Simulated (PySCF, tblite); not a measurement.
Species: C₅H₁₂Si₂.
Numbering: `[CH:1]#[C:2][C@@H:3]([SiH3:4])[C@H:5]([CH3:6])[SiH3:7]` (hydrogens: H8 on C1; H9 on C3; H10, H11, H12 on Si4; H13 on C5; H14, H15, H16 on C6; H17, H18, H19 on Si7)

Computed with GFN2-xTB (tblite), gas phase: Langevin dynamics at 600 K from the optimised GFN2-xTB geometry, time step 0.5 fs, friction 0.01 fs⁻¹, 2000 steps. Over the second half of the run the saved frames average 649 K.

Frame at 250 fs, instantaneous temperature 527 K:
```
atom  x, y, z in Å
C1      0.722    1.997   -1.256
C2      0.571    0.938   -0.728
C3      0.329   -0.421   -0.412
Si4     2.101   -1.186    0.129
C5     -0.715   -0.689    0.499
C6     -0.697   -2.052    1.011
Si7    -2.323   -0.274   -0.388
H8      0.715    3.080   -1.508
H9      0.096   -0.986   -1.315
H10     2.156   -0.936    1.603
H11     2.148   -2.654   -0.130
H12     3.219   -0.469   -0.494
H13    -0.700   -0.078    1.470
H14    -0.818   -2.895    0.388
H15     0.237   -2.315    1.437
H16    -1.440   -2.305    1.833
H17    -2.376    1.121   -0.859
H18    -2.659   -1.205   -1.474
H19    -3.357   -0.087    0.759
```

Frame at 425 fs, instantaneous temperature 567 K:
```
atom  x, y, z in Å
C1      0.873    1.772   -0.876
C2      0.945    0.590   -0.636
C3      0.641   -0.754   -0.274
Si4     2.398   -1.549    0.173
C5     -0.401   -0.820    0.812
C6     -0.589   -2.163    1.493
Si7    -2.203   -0.499   -0.001
H8      0.902    2.667   -1.359
H9      0.165   -1.300   -1.092
H10     2.881   -1.259    1.547
H11     2.993   -2.849   -0.170
H12     3.310   -0.775   -0.670
H13    -0.113   -0.098    1.608
H14    -0.676   -3.101    0.845
H15     0.247   -2.542    2.207
H16    -1.556   -2.058    1.983
H17    -2.013    0.882   -0.586
H18    -2.328   -1.561   -1.028
H19    -3.089   -0.597    1.119
```

Frame at 625 fs, instantaneous temperature 668 K:
```
atom  x, y, z in Å
C1      2.050    2.304   -0.840
C2      1.544    1.371   -0.331
C3      1.013    0.044    0.098
Si4     2.605   -0.884    0.711
C5     -0.198    0.179    0.950
C6     -0.316   -0.933    1.936
Si7    -1.853   -0.215   -0.193
H8      2.428    3.238   -1.216
H9      0.780   -0.487   -0.840
H10     2.561   -0.846    2.178
H11     2.642   -2.279    0.297
H12     3.712   -0.229   -0.039
H13    -0.324    1.221    1.374
H14    -0.382   -1.919    1.442
H15     0.710   -1.039    2.356
H16    -1.185   -0.793    2.576
H17    -2.200    0.930   -1.091
H18    -1.834   -1.604   -0.814
H19    -3.046   -0.342    0.860
```

Frame at 800 fs, instantaneous temperature 642 K:
```
atom  x, y, z in Å
C1      1.706    2.034   -1.552
C2      1.544    1.069   -0.809
C3      0.999    0.018    0.059
Si4     2.442   -0.748    1.014
C5     -0.054    0.744    0.879
C6     -0.578    0.152    2.212
Si7    -1.611    1.165   -0.137
H8      2.032    2.962   -2.002
H9      0.456   -0.736   -0.599
H10     3.292    0.149    1.644
H11     2.098   -1.788    2.027
H12     3.159   -1.361   -0.177
H13     0.386    1.606    1.259
H14    -0.963   -0.803    2.050
H15     0.250    0.067    2.930
H16    -1.497    0.715    2.462
H17    -1.906    2.481    0.408
H18    -2.066    1.220   -1.544
H19    -2.519    0.166    0.367
```

Frame at 1000 fs, instantaneous temperature 744 K:
```
atom  x, y, z in Å
C1      1.959    2.424   -1.532
C2      1.572    1.502   -0.921
C3      1.019    0.287   -0.210
Si4     2.557   -0.777    0.297
C5     -0.144    0.651    0.744
C6     -0.959   -0.623    1.208
Si7    -1.256    1.855   -0.230
H8      2.041    3.250   -2.173
H9      0.508   -0.269   -1.064
H10     3.294    0.010    1.290
H11     2.071   -2.013    0.917
H12     3.372   -1.037   -0.952
H13     0.338    1.154    1.593
H14    -1.104   -1.369    0.439
H15    -0.277   -1.196    1.895
H16    -1.974   -0.258    1.611
H17    -2.466    1.904    0.644
H18    -0.920    3.241   -0.170
H19    -1.626    1.493   -1.566
```

**Question.** What do single points at PBE0/pcSseg-1 (PySCF, gas phase) give on these frames?

**Answer.** 
```json
{"t (fs)": "250", "GFN2-xTB E above start (eV)": "1.18", "DFT E above lowest frame (eV)": "0.38", "HOMO (eV)": "-7.01", "LUMO (eV)": "0.17", "dipole (D)": "0.97"}
{"t (fs)": "425", "GFN2-xTB E above start (eV)": "1.13", "DFT E above lowest frame (eV)": "0.51", "HOMO (eV)": "-7.21", "LUMO (eV)": "-0.09", "dipole (D)": "2.00"}
{"t (fs)": "625", "GFN2-xTB E above start (eV)": "1.25", "DFT E above lowest frame (eV)": "0.41", "HOMO (eV)": "-7.05", "LUMO (eV)": "0.03", "dipole (D)": "0.58"}
{"t (fs)": "800", "GFN2-xTB E above start (eV)": "1.16", "DFT E above lowest frame (eV)": "0.55", "HOMO (eV)": "-7.63", "LUMO (eV)": "-0.23", "dipole (D)": "0.69"}
{"t (fs)": "1000", "GFN2-xTB E above start (eV)": "0.83", "DFT E above lowest frame (eV)": "0.00", "HOMO (eV)": "-7.64", "LUMO (eV)": "0.22", "dipole (D)": "1.00"}
```

The two levels order the frames differently by energy; measured from each level's lowest frame they differ by 0.22 eV at most. The HOMO–LUMO gap runs from 7.08 to 7.86 eV. These are instantaneous structures, not minima.

**Question.** And the isotropic GIAO shieldings (ppm) from the same runs?

**Answer.** 
```json
{"atom": "C1", "250 fs": "105.3", "425 fs": "102.8", "625 fs": "110.5", "800 fs": "102.7", "1000 fs": "108.8", "mean": "106.0", "range": "7.8"}
{"atom": "C2", "250 fs": "94.8", "425 fs": "87.8", "625 fs": "92.6", "800 fs": "86.1", "1000 fs": "91.3", "mean": "90.5", "range": "8.7"}
{"atom": "C3", "250 fs": "169.9", "425 fs": "161.7", "625 fs": "169.1", "800 fs": "160.3", "1000 fs": "158.3", "mean": "163.9", "range": "11.6"}
{"atom": "Si4", "250 fs": "400.5", "425 fs": "427.8", "625 fs": "410.1", "800 fs": "426.8", "1000 fs": "417.6", "mean": "416.6", "range": "27.3"}
{"atom": "C5", "250 fs": "171.6", "425 fs": "154.8", "625 fs": "161.2", "800 fs": "158.5", "1000 fs": "162.2", "mean": "161.7", "range": "16.8"}
{"atom": "C6", "250 fs": "172.7", "425 fs": "159.5", "625 fs": "161.5", "800 fs": "163.5", "1000 fs": "158.7", "mean": "163.2", "range": "14.0"}
{"atom": "Si7", "250 fs": "417.6", "425 fs": "397.7", "625 fs": "391.3", "800 fs": "416.7", "1000 fs": "415.0", "mean": "407.7", "range": "26.3"}
{"atom": "H8", "250 fs": "28.1", "425 fs": "30.5", "625 fs": "29.4", "800 fs": "28.7", "1000 fs": "29.9", "mean": "29.3", "range": "2.4"}
{"atom": "H9", "250 fs": "29.7", "425 fs": "29.3", "625 fs": "28.7", "800 fs": "28.4", "1000 fs": "28.8", "mean": "29.0", "range": "1.3"}
{"atom": "H10", "250 fs": "27.2", "425 fs": "27.5", "625 fs": "26.4", "800 fs": "28.9", "1000 fs": "27.7", "mean": "27.5", "range": "2.5"}
{"atom": "H11", "250 fs": "26.9", "425 fs": "27.1", "625 fs": "27.6", "800 fs": "27.3", "1000 fs": "27.5", "mean": "27.3", "range": "0.7"}
{"atom": "H12", "250 fs": "27.6", "425 fs": "27.8", "625 fs": "27.2", "800 fs": "27.1", "1000 fs": "26.9", "mean": "27.3", "range": "0.9"}
{"atom": "H13", "250 fs": "29.2", "425 fs": "29.7", "625 fs": "29.3", "800 fs": "31.0", "1000 fs": "30.0", "mean": "29.8", "range": "1.8"}
{"atom": "H14", "250 fs": "31.8", "425 fs": "29.6", "625 fs": "30.4", "800 fs": "31.9", "1000 fs": "30.8", "mean": "30.9", "range": "2.3"}
{"atom": "H15", "250 fs": "31.3", "425 fs": "28.6", "625 fs": "28.2", "800 fs": "30.1", "1000 fs": "28.8", "mean": "29.4", "range": "3.1"}
{"atom": "H16", "250 fs": "29.5", "425 fs": "29.6", "625 fs": "29.7", "800 fs": "29.9", "1000 fs": "28.2", "mean": "29.4", "range": "1.7"}
```

What follows is the cost of the whole dynamics run. Time: 16 s wall; peak memory 0.18 GiB. Hardware: Arm Neoverse V1, one thread, no GPU, shared host with 64 logical CPUs at a one-minute load of 14.
